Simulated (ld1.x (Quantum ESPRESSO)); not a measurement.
Varying the RRKJ potential for neptunium (Np)

Base potential:

Np (Z = 93), norm-conserving RRKJ (Kleinman–Bylander form), made with ld1.x (Quantum ESPRESSO) 7.5 (revPBE, scalar-relativistic). Core [Xe] 4f14 5d10, reference 5f4 6s2 6p6 6d1 7s2 7p0. Waves: 6p (bound): rc 2.45 bohr; 6d (bound): rc 3.80 bohr; 5f (bound): rc 1.55 bohr; 6s (bound): rc 1.55 bohr. Local part: the s channel. Core correction: a·sin(br)/r model core, default radius (core density twice the valence density). rho0 = 0.005.

Occupied shells without a wave of their own: 7s. They enter only through the test configuration that unscreens the potential, and ld1.x also counts them in the model core charge.

All-electron outer shells of the reference configuration (revPBE, scalar-relativistic, ld1.x):

```json
{"shell": "5p", "level (eV)": "-217.34", "outermost node (bohr)": "0.40", "outermost maximum (bohr)": "0.69"}
{"shell": "5d", "level (eV)": "-104.64", "outermost node (bohr)": "0.42", "outermost maximum (bohr)": "0.78"}
{"shell": "6s", "level (eV)": "-49.93", "outermost node (bohr)": "0.76", "outermost maximum (bohr)": "1.32"}
{"shell": "6p", "level (eV)": "-23.97", "outermost node (bohr)": "0.87", "outermost maximum (bohr)": "1.58"}
{"shell": "7s", "level (eV)": "-4.25", "outermost node (bohr)": "1.71", "outermost maximum (bohr)": "3.42"}
{"shell": "5f", "level (eV)": "-4.25", "outermost node (bohr)": "0.43", "outermost maximum (bohr)": "1.02"}
{"shell": "6d", "level (eV)": "-2.22", "outermost node (bohr)": "1.05", "outermost maximum (bohr)": "2.35"}
{"shell": "7p", "level (eV)": "-1.12", "outermost node (bohr)": "2.17", "outermost maximum (bohr)": "4.92"}
```

Cutoffs, loose and tight: the cutoffs (Ry, on a coarse ladder) from which the occupation-weighted sum of valence levels, in a spherical-Bessel basis at the reference potential, stays within 10 and 1 mRy of its value at 400 Ry. They do not see the model core or the augmentation charge, which bear on the density cutoff. Test errors are all-electron minus pseudo excitation energies from the reference, over the configurations 5f4 6s2 6p6 6d1 7s1 7p0; 5f4 6s2 6p6 6d1 7s0 7p0; 5f4 6s2 6p6 6d0 7s0 7p0; 5f5 6s2 6p6 6d1 7s0 7p0; 5f4 6s2 6p6 6d1 7s0 7p1; 5f3 6s2 6p6 6d0 7s0 7p0; 5f3 6s2 6p6 6d2 7s1 7p0. A dash means not determined; rows that change the core or the reference have their own tests.

With those shells counted twice in exchange and correlation these files are broken, and their errors move erratically; no question is asked of them.

A true bound ghost makes a file unfit for plane-wave use even where its test errors are small: the radial tests pick states by their node count and pass the ghost by.

| change | outcome | cutoff, loose | cutoff, tight | bound ghosts | largest test error (meV) |
| --- | --- | --- | --- | --- | --- |
| base | generated | 80 Ry | 110 Ry | none | -1245 |
| wave 6p (bound): rc 2.45 bohr becomes 6p (bound): rc 1.58 bohr | failed: compute_phi: phi has nodes before r_c | – | – | – | – |
| core [Rn], valence charge 7; reference 5f4 6d1 7s2 7p0; waves now 7p (bound): rc 2.10 bohr; 6d (bound): rc 3.80 bohr; 5f (bound): rc 1.70 bohr; 7s (bound): rc 3.05 bohr; core correction Bessel-smoothed model core, default radius (core density twice the valence density) | generated | 70 Ry | 90 Ry | p | -1944 |
| wave 6d (bound): rc 3.80 bohr becomes 6d (bound): rc 4.66 bohr | generated | 80 Ry | 110 Ry | none | -958 |
| functional PBE | generated | 80 Ry | 110 Ry | none | -1218 |
| reference 5f3.5 6s2 6p6 6d1.5 7s2 7p0 | generated | 80 Ry | 110 Ry | none | -816 |
| wave 6s (bound): rc 1.55 bohr becomes 6s (bound): rc 2.22 bohr | generated, misses its reference levels by 1.19 eV | 80 Ry | 90 Ry | none | no test is counted, since the test run did not reproduce the reference configuration |
| all radii but the core radius scaled by about 1.42 (s 2.20, p 3.46, d 5.38, f 2.20 bohr) | generated, misses its reference levels by 1.19 eV | 45 Ry | 70 Ry | none | no test is counted, since the test run did not reproduce the reference configuration |

Run times: 8 timed runs behind this (1 unconverged or failed) lasted 0.16 to 3.1 s of wall time each (median 2.7 s), on one thread (processor not recorded).
